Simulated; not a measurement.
Reaction (ligand exchange at the Si–Cl bond): `C[SiH2]Cl` + `O=C[SeH]` → `C[SiH2][Se]C=O` + HCl

Isolated molecules relaxed with PBE0-D4/def2-TZVP; ΔE leaves out vibrations. CCSD(T)/CBS is the MP2 limit (def2-TZVPP, def2-QZVPP) plus CCSD(T) − MP2 in def2-TZVPP, frozen cores. This one scheme is used for every species. Functionals use def2-TZVPP. For Se outer-core shells are correlated without core-valence functions, which leaves a few kJ/mol of doubt a bond. Scalar relativity is left out up to krypton. One conformer a species, not always the lowest.

(1) Is it downhill or uphill in electronic energy at CCSD(T)/CBS, and by how much? (Best estimate.)

(2) What do these levels give: PBE-D4, r2SCAN-D4, ωB97X-V, ωB97M-V, B2PLYP, r2SCAN, HF/def2-TZVPP, CCSD(T)/def2-TZVPP, HF/def2-QZVPP, MP2/def2-QZVPP, SCS-MP2/def2-QZVPP, MP2/CBS(def2)? (Best estimate.)

Largest T1 diagnostic among the species: 0.015.

Answers

(1) The calculation gave: Uphill: ΔE = +34.4 kJ/mol.

(2) The program gave: PBE-D4 31.1, r2SCAN-D4 38.1, ωB97X-V 41.6, ωB97M-V 41.0, B2PLYP 41.6, r2SCAN 39.4, HF/def2-TZVPP 55.7, CCSD(T)/def2-TZVPP 35.8, HF/def2-QZVPP 56.3, MP2/def2-QZVPP 34.4, SCS-MP2/def2-QZVPP 39.3, MP2/CBS(def2) 33.6 kJ/mol.

In def2-TZVPP, CCSD(T) changes the Hartree–Fock value by −19.9 kJ/mol (the triples alone add −3.6 kJ/mol) and MP2 changes it by −20.7 kJ/mol. The D4 term adds −6.3 kJ/mol with B3LYP and −3.7 kJ/mol with PBE0; it sums over pairs of atoms, weighted by their polarisabilities, and B3LYP, whose exchange is more repulsive, gets the larger term.

B3LYP here is the variant with VWN-RPA as its local correlation; programs differ in this.

Wall-clock times of runs on species here (2 to 11 atoms): CCSD(T)/def2-QZVPP single point, 0.95 s on 2 threads; r2SCAN-D4/def2-TZVPP single point (4 runs), 0.6 to 6.5 s each on 2 to 4 threads; MP2/def2-QZVPP single point (3 runs), 16 to 35 s each on 2 to 4 threads; PBE0-D4/def2-TZVP vibrational analysis (3 runs), 1.5 to 74 s each on 2 threads. They ran on Arm Neoverse N1 or Arm Neoverse V1 (where recorded). Some hosts were shared with other jobs. The program was a development build.
